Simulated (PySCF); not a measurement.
Species: CF3CH(OH)CH3, C3H5F3O.
Z-matrix (Å and degrees, PBE0-D3(BJ)/def2-SVP geometry), rows numbered from 1:
```
C 
C   1  1.5108
O   2  1.3960  1  108.75
C   2  1.5238  1  111.73  3  -121.34
F   4  1.3354  2  111.17  1   -67.18
F   4  1.3442  2  109.74  1   173.91
F   4  1.3305  2  112.79  1    54.26
H   1  1.0984  2  111.02  3   179.14
H   1  1.0980  2  109.30  3   -60.57
H   1  1.0990  2  109.70  3    58.33
H   2  1.1092  1  109.71  3   122.77
H   3  0.9639  2  108.35  1   179.28
```

Theory: delta-SCF UKS SCAN, pcX-2 on the ionised atom, pcseg-1 elsewhere, spin-free X2C (PySCF 2.14.0). Each 1s hole has a ground state of its own, since the core basis sits on the ionised atom alone.

| ionised atom | basis functions | E(ground) (Eh) | E(ionised) (Eh) |
| --- | --- | --- | --- |
| C1 | 154 | -492.21736 | -481.51287 |
| C2 | 154 | -492.22273 | -481.44487 |
| C4 | 154 | -492.22970 | -481.27059 |
| O3 | 154 | -492.24541 | -472.42053 |
| F5 | 154 | -492.26358 | -466.75323 |

Question: Turn these total energies into binding energies.

Answer: E(ionised) − E(ground), at 27.2114 eV a hartree:

```
atom              environment  difference (Eh)  binding energy (eV)
  C1            methyl carbon         10.70449               291.28
  C2   carbinol carbon (C–OH)         10.77786               293.28
  C4               CF3 carbon         10.95911               298.21
  O3           alcohol oxygen         19.82488               539.46
  F5  fluorine of a CF3 group         25.51035               694.17
```

Question: How much do the ground-state energies differ, and what would follow from using one of them for all holes?

Answer: They run from -492.2636 Eh (core basis on F5) to -492.2174 Eh (on C1), 0.0462 Eh or 1.26 eV apart, though the state is the same; only basis and grid differ. Pairing the ion of C1 with the ground state of F5 would put its binding energy 1.26 eV too high.

Only 1s holes are shown. One atom of each set of topologically equivalent atoms was ionised and stands for the set; in this conformer not all members are related by symmetry, and their own values weren't computed. One conformer (not necessarily the lowest) at the PBE0-D3(BJ)/def2-SVP geometry, without solvent, vibrations or thermal averaging.

Hardware: an Arm Neoverse V2 with one thread (shared host). Cost: 26 s of wall time.
